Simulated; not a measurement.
Ce(OMe)3 (C₃H₉CeO₃). The state is a doublet with charge 0. Geometry PBE-D4/def2-SVP, basis def2-TZVP.

```
run  HOMO (eV)  LUMO (eV)
  A      -7.81      -0.40
  B      -2.56      -1.50
  C      -8.01       0.19
  D      -5.25      -1.20
  E      -2.41      -1.98
```

In the def2 sets Ce takes a core potential; there is no spin–orbit coupling. With an open 4f shell the SCF may have ended on a state above the lowest.

HOMO and LUMO are taken over both spins.

Task: The runs used PBE, PBE0, r2SCAN, ωB97M-V, ωB97X-V. Estimate which is which.

Result: A ωB97M-V (range-separated); B r2SCAN (0 % exact exchange); C ωB97X-V (range-separated); D PBE0 (25 % exact exchange); E PBE (0 % exact exchange). Exact exchange lowers occupied and raises empty levels; among semilocal functionals meta-GGAs tend to open the gap a little, and such runs are hard to tell apart. The gap grows from 0.43 eV (PBE) to 8.20 eV (ωB97X-V).

Run times: 5 timed runs behind this (inputs of 16 atoms) took 43 s to 4.8 min of wall time each (median 1.9 min), on 4 threads of Intel Xeon Platinum 8375C. The hosts were shared with other jobs. The program was a development build.
